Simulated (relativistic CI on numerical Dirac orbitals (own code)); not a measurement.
## U⁶⁺: M4,5 absorption edge

Computed with this model: Dirac-Coulomb-Breit CI, KLI orbitals optimised for each configuration, QED by a radiative potential, valence Slater integrals scaled by 0.7, multiplet model of core-to-valence dipole absorption; configurations [Xe] 4f14 5d10 6s2 6p6 → [Ar] 3d9 4s2 4p6 4d10 4f14 5s2 5p6 5d10 5f 6s2 6p6; 300 K; Lorentzian 1.8 eV and Gaussian 0.5 eV FWHM. Energies are those of the free ion, without screening or charge transfer. The branching ratio is the share of the lower-energy edge in the whole absorption, uncertain by about 0.02 where the edges overlap. S is read from ⟨S²⟩ = S(S + 1).

free ion: ground-state S = 0.00, centroid 3629.97 eV, branching ratio 0.611. Peaks (eV, height): 3562.2 (100), 3736.2 (64).

The statistical ratio of this edge is 3/5 = 0.600. Values above it arise where the holes sit mainly in the j = l + 1/2 valence subshell or the ground state has high spin; values below it where core-valence Coulomb terms move weight to the upper edge, as in nearly empty shells. At deep edges of heavy elements the radial integrals of the two core levels differ, which raises the baseline.

Strongest unbroadened transitions for free ion:

```csv
Energy (eV),Relative strength
3559.29,0.1
3562.18,100.0
3736.29,63.8
```
